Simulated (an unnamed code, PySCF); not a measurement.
Input for the unnamed code:
Unnamed-code input:
```yaml
crystal:
  periodic: [false, false, false]
  atoms:
    - {symbol: F, position_ang: [-1.13330522, -0.97686171, 0.02942727]}
    - {symbol: C, position_ang: [-0.35818438, 0.02660437, 0.00008232]}
    - {symbol: F, position_ang: [-0.97656473, 1.13357362, -0.02894239]}
    - {symbol: Cl, position_ang: [1.24340799, -0.09235491, -0.00028575]}
basis:
  gaussian:
    orbitals: cc-pVDZ
total_charge: 1
magnetization: {spin_polarized: false}
correlation: {method: ccsd_t, electrons: outside_noble_gas}
accuracy: high
```

Question: Convert this to an input for PySCF.

Answer: This is not unique; one that fits is 
```python
from pyscf import gto, scf, cc

mol = gto.M(
    atom='''
F    -1.133305   -0.976862    0.029427
C    -0.358184    0.026604    0.000082
F    -0.976565    1.133574   -0.028942
Cl    1.243408   -0.092355   -0.000286
''',
    basis='cc-pvdz',
    charge=1,
    spin=0,
    verbose=3,
)

mf = scf.RHF(mol)
mf.kernel()

mycc = cc.CCSD(mf, frozen=8)
mycc.kernel()
et = mycc.ccsd_t()
print('E(CCSD(T)) = %.10f' % (mycc.e_tot + et))
```

Both were run: the unnamed code gave -696.548676 Eh and PySCF -696.548676 Eh, 0.000 mEh apart.
